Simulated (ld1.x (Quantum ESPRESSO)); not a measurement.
LDA (PZ) ultrasoft dataset for Xe (Z = 54), scalar-relativistic all-electron reference.

Xe, ultrasoft, made with ld1.x (Quantum ESPRESSO) 7.5 (LDA (PZ), scalar-relativistic). Core [Kr] 4d10, reference 5s2 5p5.5 (charge +0.5). Waves: 5s (bound): rcut 1.50, rcutus 2.00 bohr; 5s channel at 0.35 Ry: rcut 1.50, rcutus 2.00 bohr; 5p (bound): rcut 1.45, rcutus 1.80 bohr; 5p channel at 1.5 Ry: rcut 1.45, rcutus 1.80 bohr; 5d channel at 0.05 Ry: rcut 1.65, rcutus 2.00 bohr. Local part: all-electron potential smoothed inside 1.55 bohr (lloc = -1). Core correction: none. Augmentation charge: built from norm-conserving waves at rcut, not smoothed further.

All-electron outer shells of the reference configuration (LDA (PZ), scalar-relativistic, ld1.x):

| shell | level (eV) | outermost node (bohr) | outermost maximum (bohr) |
| --- | --- | --- | --- |
| 4d | -64.30 | 0.34 | 0.75 |
| 5s | -24.53 | 0.85 | 1.61 |
| 5p | -12.66 | 0.92 | 1.89 |

(1) Estimate the cutoffs (Ry, on a coarse ladder) from which the occupation-weighted sum of valence levels, in a spherical-Bessel basis at the reference potential, stays within 10 and 1 mRy of its value at 400 Ry.

(2) What does a ghost test show?

(3) Is the overlap operator S = 1 + Σ q|β⟩⟨β| positive definite (Bessel basis up to 400 Ry)?

(4) Which valence shell sets the plane-wave cutoff?

## Answers

(1) 15 Ry and 30 Ry.

(2) Ghost state, extra bound levels that the all-electron valence spectrum of the same l lacks: s at -29.3 eV. A true bound ghost makes a file unfit for plane-wave use.

(3) Yes: its lowest eigenvalue is 0.27 (s channel).

(4) 5p: its level needs 15 Ry to come within 1 mRy, against 6 Ry for 5s.

Its largest configuration-test error is +48 meV (5s2 5p2). Test run stopped at test 6 of 8 (negative rho).

The calculation behind this took 4.7 s on one thread (processor not recorded).
